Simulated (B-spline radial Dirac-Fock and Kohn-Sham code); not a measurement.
Method: relaxed Dirac-Fock hole states (ΔSCF) with Breit and QED corrections and a finite nucleus. Computed with a radial atomic solver. Free neutral atoms.

Question: Order these X-ray lines by photon energy, lowest first.
A. No Lβ3
B. Am Lγ6
C. Fm Lγ2
D. Rh Kβ2'
E. Rn Lγ2
F. Fr Lγ6

Answer: E (17100.1 eV), F (17839.3 eV), B (22826.9 eV), D (23169.6 eV), A (23519.1 eV), C (25825.3 eV).
